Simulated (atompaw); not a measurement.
## LDA (PW92) PAW (atompaw) dataset for oxygen, scalar-relativistic all-electron reference.

```
Element                 : oxygen (O)
Generator               : atompaw 4.2.0.5
Type                    : PAW
Functional              : LDA (PW92)
Relativity              : scalar-relativistic
Frozen core             : [He]
Valence charge          : 6
Reference configuration : 2s2 2p3 (charge +1)
Partial waves           : 2s (bound): rc 1.10 bohr; 2s channel at -2.55 Ry: rc 1.10 bohr; 2p (bound): rc 1.10 bohr; 2p channel at 3.35 Ry: rc 1.10 bohr
Local potential         : ultrasoft scheme with l = 2 at 0.5 Ry, radius 0.95 bohr
Core correction         : smooth core density matched at 0.70 bohr
Augmentation charge     : sinc compensation charge, radius 0.85 bohr; PAW radius 1.10 bohr; waves and projectors: custom rrkj vanderbiltortho
```

Problem. Does the generator finish with these settings?

Solution. Yes, a potential is produced.

Problem. Estimate the cutoffs (Ry, on a coarse ladder) from which the occupation-weighted sum of valence levels, in a spherical-Bessel basis at the reference potential, stays within 10 and 1 mRy of its value at 400 Ry.

Solution. 55 Ry and 90 Ry.

Problem. What does a ghost test show?

Solution. No extra level below or beside the all-electron valence levels (s, p, d, f tested).

Problem. Is the overlap operator S = 1 + Σ q|β⟩⟨β| positive definite (Bessel basis up to 400 Ry)?

Solution. Yes: its lowest eigenvalue is 0.57 (s channel).

Problem. Which valence shell sets the plane-wave cutoff?

Solution. 2p: its level needs 70 Ry to come within 1 mRy, against 35 Ry for 2s.

The atompaw run behind this took 0.67 s on one thread (processor not recorded).
